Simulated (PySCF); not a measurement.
Ranking problems on computed properties.

All species are isolated and taken at one optimised geometry, non-relativistic unless stated. Electronic properties by PySCF.

The conformers computed, where there is a choice (atom-mapped SMILES and torsion angles):
- `[CH:1]#[C:2][CH2:3][C:4](=[O:5])[SiH2:6][CH2:7][Cl:8]`: C2–C3–C4–O5 -140°, C3–C4–Si6–C7 163°, C4–Si6–C7–Cl8 180°
- `[N:1]#[C:2][SiH2:3][SiH2:4][CH2:5][CH2:6][Cl:7]`: C2–Si3–Si4–C5 -24°, Si3–Si4–C5–C6 -80°, Si4–C5–C6–Cl7 52°
- `[CH2:1]=[C:2]1[C@@H:3]([C:4]#[N:5])[C@H:6]1[CH2:7][NH2:8]`: C3–C6–C7–N8 158°, H–N8–C7–C6 -60°, H–N8–C7–C6 60°
- `[CH:1]#[C:2]/[CH:3]=[C:4](\[SiH2:5][F:6])[S:7][CH3:8]`: C3–C4–Si5–F6 -122°, C3–C4–S7–C8 162°
- `[F:1]/[CH:2]=[C:3](/[F:4])[CH2:5][SiH3:6]`: C2–C3–C5–Si6 101°
- `[CH3:1][CH:2]([CH2:3][C:4]#[N:5])[CH2:6][C:7]#[N:8]`: C1–C2–C3–C4 61°, C1–C2–C6–C7 174°

The conformers of `CO[C@@H]1C=NN([SiH3])C1` aren't listed.

**Question.** Rank by HOMO energy, highest first (B3LYP/def2-SVPD at GFN2-xTB geometries).
A. `CO[C@@H]1C=NN([SiH3])C1`
B. `C/C(C#N)=C\F`
C. `Clc1cnccp1`
D. `[PH4+]`
E. `C(#C)CC([SiH2]CCl)=O`

**Answer.** A (-6.03 eV), E (-7.00 eV), C (-7.49 eV), B (-7.84 eV), D (-19.11 eV).

**Question.** Rank by electronic spatial extent ⟨r²⟩ about the centre of nuclear charge, lowest first (B3LYP/def2-SVPD at GFN2-xTB geometries).
A. `C/C(C#N)=C\F`
B. `C=C1[C@@H](C#N)[C@H]1CN`
C. `Clc1cnccp1`
D. `[PH4+]`
E. `C#C/C=C(\[SiH2]F)SC`
F. `[SiH2](C#N)[SiH2]CCCl`
G. `C#CCC(=O)[SiH2]CCl`

**Answer.** D (51 bohr²), A (613 bohr²), C (1002 bohr²), B (1034 bohr²), F (1427 bohr²), E (1559 bohr²), G (1943 bohr²).

**Question.** By how much do the two ends of that ranking differ?

**Answer.** By 1892 bohr², between `C#CCC(=O)[SiH2]CCl` and `[PH4+]`.

**Question.** Rank by static isotropic polarisability, lowest first (B3LYP/def2-SVPD at GFN2-xTB geometries).
A. `F/C=C(/F)C[SiH3]`
B. `C/C(C#N)=C\F`
C. `C(#C)CC([SiH2]CCl)=O`
D. `C=C1[C@@H](C#N)[C@H]1CN`
E. `CC(CC#N)CC#N`
F. `ClC1=PC=CN=C1`
G. `[SiH2](C#N)[SiH2]CCCl`
H. `CO[C@@H]1C=NN([SiH3])C1`

**Answer.** B (54.0 au), A (67.0 au), E (76.0 au), D (83.5 au), F (89.9 au), H (94.6 au), C (101.3 au), G (107.1 au).

**Question.** Rank by smallest rotational constant, lowest first (GFN2-xTB).
A. `C/C(C#N)=C\F`
B. `F/C=C(/F)C[SiH3]`
C. `C#C/C=C(\[SiH2]F)SC`
D. `Clc1cnccp1`
E. `N#C[SiH2][SiH2]CCCl`
F. `C#CCC(=O)[SiH2]CCl`
G. `C=C1[C@@H](C#N)[C@H]1CN`

**Answer.** F (0.535 GHz), C (0.709 GHz), E (0.906 GHz), D (1.067 GHz), G (1.194 GHz), B (1.373 GHz), A (1.803 GHz).

**Question.** Rank by dipole moment, lowest first (B3LYP/def2-SVPD at GFN2-xTB geometries).
A. `O=C(CC#C)[SiH2]CCl`
B. `N#C[SiH2][SiH2]CCCl`
C. `CC(CC#N)CC#N`
D. `Clc1cnccp1`
E. `C/C(C#N)=C\F`
F. `Cc1ccc(C)nn1`
G. `F/C=C(/F)C[SiH3]`
H. `C=C1[C@@H](C#N)[C@H]1CN`

**Answer.** G (0.79 D), D (1.53 D), A (2.38 D), E (2.80 D), F (3.93 D), B (4.23 D), C (4.63 D), H (4.90 D).

**Question.** Rank by lowest triplet excitation (Tamm–Dancoff), lowest first (TDA B3LYP/def2-SVPD at GFN2-xTB geometries).
A. `Cc1ccc(C)nn1`
B. `CO[C@@H]1C=NN([SiH3])C1`
C. `Clc1cnccp1`
D. `C/C(C#N)=C\F`
E. `N#C[SiH2][SiH2]CCCl`

**Answer.** A (2.69 eV), C (3.18 eV), B (3.62 eV), D (3.79 eV), E (5.79 eV).

**Question.** By how much do the two ends of that ranking differ?

**Answer.** By 3.10 eV, between `N#C[SiH2][SiH2]CCCl` and `Cc1ccc(C)nn1`.

Timing: 11 timed runs behind this (TDDFT B3LYP/def2-SVPD; inputs of 5 to 18 atoms) needed 1 s to 1.9 min of wall time each (median 45 s), on one thread of various Arm Neoverse and Intel Xeon processors (where recorded). Some hosts were shared, so the times are rough.
